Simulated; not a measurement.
Reactions of CH9GeNSi, SMILES `[CH3][GeH2][SiH2]N`.

Gas-phase electronic energies from the program, PBE0-D4/def2-TZVP geometries. CCSD(T)/CBS is the MP2 limit (def2-TZVPP, def2-QZVPP) plus CCSD(T) − MP2 in def2-TZVPP, frozen cores. This one scheme is used for every species, atoms too. For atomizations the MP2-based limit and the directly extrapolated one differ by several kJ/mol either way, and by 10 to 25 for some Ge, Se and Sn compounds, so smaller differences from it don't rank the levels. Functionals use def2-TZVPP. Open shells (•) are unrestricted, without spin–orbit coupling. Spin–orbit coupling would lower the free atoms: a little for C, Si; clearly for Ge. For Ge outer-core shells are correlated without core-valence functions, so the limit isn't a true one: a few kJ/mol of doubt a bond, and 10 to 20 or more in all where bonds break to atoms. Scalar relativity is left out up to krypton. One conformer a species, not always the lowest.

| reaction | CCSD/CBS(def2) (kcal/mol) | ωB97M-V (kcal/mol) |
| --- | --- | --- |
| `[CH3][GeH2][SiH2]N` + `[AlH2][SH]` → `N[SiH2][S][AlH2]` + `[CH3][GeH3]` | -16.0 | -16.7 |
| `[CH3][GeH2][SiH2]N` → `C[SiH2][NH][GeH3]` | -4.1 | -4.5 |
| `[CH3][GeH2][SiH2]N` + `C=N` → `C=[N][GeH2][CH3]` + `N[SiH3]` | 1.2 | 1.0 |
| `[CH3][GeH2][SiH2]N` → C• + Ge• + 9 H• + N• + Si• | 996.7 | 1004.3 |
| `[CH3][GeH2][SiH2]N` + `N[Si](O)(Cl)Cl` → `N[SiH2]O[Si](N)(Cl)Cl` + `[CH3][GeH3]` | -30.6 | -30.8 |
| `[CH3][GeH2][SiH2]N` → `C[NH][GeH2][SiH3]` | 26.9 | 26.7 |
| `[CH3][GeH2][SiH2]N` + PH₃ → `[CH3][GeH2][SiH2]P` + NH₃ | 3.3 | 3.7 |
| `[CH3][GeH2][SiH2]N` → `[CH2]` (triplet) + `N[SiH2][GeH3]` | 107.5 | 110.3 |
| `[CH3][GeH2][SiH2]N` + `N=C(N)[SiH3]` → `CNC(=N)[SiH3]` + `N[SiH2][GeH3]` | 9.8 | 9.3 |
| `[CH3][GeH2][SiH2]N` + H₂O → `N[SiH2][GeH2][OH]` + CH₄ | -9.3 | -10.8 |

Give the CCSD(T)/CBS values in the same order. (Estimate.)

Computed: -16.2, -3.8, 1.3, 1007.6, -30.0, 26.8, 2.5, 110.4, 9.7, -9.0 kcal/mol.

Largest T1 diagnostic: 0.014, for `N=C(N)[SiH3]`.

Wall times of runs on species here (3 to 13 atoms): PBE0-D4/def2-TZVPP single point (21 runs), 0.2 to 23 s each on 2 to 4 threads, plus one NVIDIA H100 GPU for one of the runs; PBE0-D4/def2-TZVP vibrational analysis (16 runs), 0.8 s to 4.4 min each on 2 to 4 threads. They ran on various AMD EPYC, Arm Neoverse and Intel Xeon processors (where recorded). Some hosts and some GPUs were shared with other jobs. The program was a development build.
